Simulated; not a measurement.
Spin polarisation of the 7p3 shell in Mc. Start: [Rn] 5f14 6d10 7s2 7p(up 1.5, down 1.5); electrons of 7p are moved from spin down to spin up, other shells keep equal spins. Calculated with a radial shooting solver on a logarithmic mesh with Libxc functionals: scalar-relativistic Kohn-Sham, PBE, spin-polarised, spherical densities, finite nucleus; Fermi nuclear charge, rms radius of each element as measured or else 0.836 A^(1/3) + 0.57 fm.

| moment (Bohr magnetons) | E - E(0) (eV) | e(7p up) (eV) | e(7p down) (eV) | 7s down minus up (eV) |
|---|---|---|---|---|
| 0 | 0.000 | -4.227 | -4.227 | 0.000 |
| 0.75 | -0.077 | -4.418 | -4.005 | 0.273 |
| 1.5 | -0.309 | -4.575 | -3.751 | 0.548 |
| 2.25 | -0.694 | -4.699 | -3.475 | 0.825 |
| 3 | -1.232 | -4.790 | -3.078 | 1.102 |

At moment 3 the spin-polarisation energy is -1.232 eV and the 7p exchange splitting 1.712 eV, that is 0.571 eV per Bohr magneton; E = -I m^2/4 would give I = 0.547 eV.

Cost: 5 timed runs behind this took 0.42 s of wall time each, on one thread (processor not recorded).
